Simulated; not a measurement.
Values are calculated unless marked as measured or tabulated.
Species: neutral palladium. Configuration: [Kr] 4d10 (the NIST ground configuration).

Level of theory: Dirac Kohn-Sham, PBE, spin-unpolarised, spherical densities, point nucleus (a radial shooting solver on a logarithmic mesh with Libxc functionals).

Energy parts (hartree):
| part | energy |
|---|---|
| total | -5046.94088 |
| kinetic | 5271.62044 |
| electron-nucleus | -12234.14348 |
| Hartree | 2059.82419 |
| exchange-correlation | -144.24203 |

Orbitals (lengths in bohr, moments of r in powers of bohr):
[
 {"orbital": "1s1/2", "occ.": "2", "eigenvalue (hartree)": "-887.5963", "<r^4>": "4.882e-06"},
 {"orbital": "2s1/2", "occ.": "2", "eigenvalue (hartree)": "-129.5560", "<r^4>": "0.0008735"},
 {"orbital": "2p1/2", "occ.": "2", "eigenvalue (hartree)": "-120.1674", "<r^4>": "0.0005711"},
 {"orbital": "2p3/2", "occ.": "4", "eigenvalue (hartree)": "-114.3094", "<r^4>": "0.0006544"},
 {"orbital": "3s1/2", "occ.": "2", "eigenvalue (hartree)": "-23.35727", "<r^4>": "0.04161"},
 {"orbital": "3p1/2", "occ.": "2", "eigenvalue (hartree)": "-19.65237", "<r^4>": "0.04155"},
 {"orbital": "3p3/2", "occ.": "4", "eigenvalue (hartree)": "-18.63135", "<r^4>": "0.04635"},
 {"orbital": "3d3/2", "occ.": "4", "eigenvalue (hartree)": "-12.07343", "<r^4>": "0.04303"},
 {"orbital": "3d5/2", "occ.": "6", "eigenvalue (hartree)": "-11.86987", "<r^4>": "0.04455"},
 {"orbital": "4s1/2", "occ.": "2", "eigenvalue (hartree)": "-3.13415", "<r^4>": "1.571"},
 {"orbital": "4p1/2", "occ.": "2", "eigenvalue (hartree)": "-1.99270", "<r^4>": "2.312"},
 {"orbital": "4p3/2", "occ.": "4", "eigenvalue (hartree)": "-1.83005", "<r^4>": "2.634"},
 {"orbital": "4d3/2", "occ.": "4", "eigenvalue (hartree)": "-0.15862", "<r^4>": "26.23"},
 {"orbital": "4d5/2", "occ.": "6", "eigenvalue (hartree)": "-0.14264", "<r^4>": "29.93"},
 {"orbital": "5s1/2", "occ.": "0", "eigenvalue (hartree)": "-0.12216", "<r^4>": "358.2"}
]

The highest occupied level is 4d5/2 at -3.881 eV. The density falls to 0.001 e/bohr^3 at r = 4.08 bohr.

Timing: the run behind this took 0.17 s of wall time on one thread (processor not recorded).
